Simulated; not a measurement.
Molecule: MgBr, net charge 0, doublet state. SMILES: [Mg][Br]
Geometry from a B3LYP-D3(BJ)/def2-TZVP optimisation:
```
Mg
Br 1 2.3824
```
Charge 0, spin multiplicity 2.

Quantity: vertical ionisation energy (to the singlet state of charge +1; each state is the SCF solution reached for its spin), in eV. Frozen core in correlated methods unless marked; unrestricted references for open shells; no spin-orbit coupling. Frozen are the shells of the preceding noble gas and the d and f shells that filled before the atom's block. No relativistic terms. 

```
level                 program  vertical ionisation energy (eV)
--------------------  -------  -------------------------------
SVWN5/def2-TZVPD      unnamed                                ?
r2SCAN/def2-TZVPD     unnamed                                ?
B3LYP/def2-TZVPD      unnamed                             7.87
PBE0/def2-TZVPD       unnamed                             7.82
BHLYP/def2-TZVPD      unnamed                             7.82
CAM-B3LYP/def2-TZVPD  unnamed                                ?
CCSD/def2-QZVPPD      unnamed                             7.62
CCSD(T)/def2-SVPD     unnamed                             7.62
CCSD(T)/def2-TZVPPD   unnamed                             7.61
```

Some entries are withheld; supply them.


- SVWN5/def2-TZVPD, vertical ionisation energy (eV): 7.83
- r2SCAN/def2-TZVPD, vertical ionisation energy (eV): 7.80
- CAM-B3LYP/def2-TZVPD, vertical ionisation energy (eV): 7.93
